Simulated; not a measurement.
Species: Al2+. Configuration: [Ne] 3s1.

Calculated with a radial shooting solver on a logarithmic mesh with Libxc functionals: Dirac Kohn-Sham, BLYP, spin-unpolarised, spherical densities, point nucleus; speed of light set to 171.295 atomic units (1.25 times the physical value, a model run).

Energy parts (hartree):
| part | energy |
|---|---|
| total | -241.75692 |
| kinetic | 241.99161 |
| electron-nucleus | -569.72165 |
| Hartree | 104.09673 |
| exchange-correlation | -18.12361 |

Orbitals (lengths in bohr, moments of r in powers of bohr; r(90%) holds 90 % of the orbital's charge):
orbital  occ.  eigenvalue (hartree)  r(90%)   <1/r>
1s1/2       2             -56.30651   0.215   12.61
2s1/2       2              -4.71870   0.991   2.340
2p1/2       2              -3.32420    1.02   2.221
2p3/2       4              -3.31372    1.02   2.214
3s1/2       1              -0.87563    3.29  0.6191

The highest occupied level is 3s1/2 at -23.827 eV. The density falls to 0.001 e/bohr^3 at r = 3.37 bohr.

Timing: the calculation behind this took 0.06 s of wall time on one thread (processor not recorded).
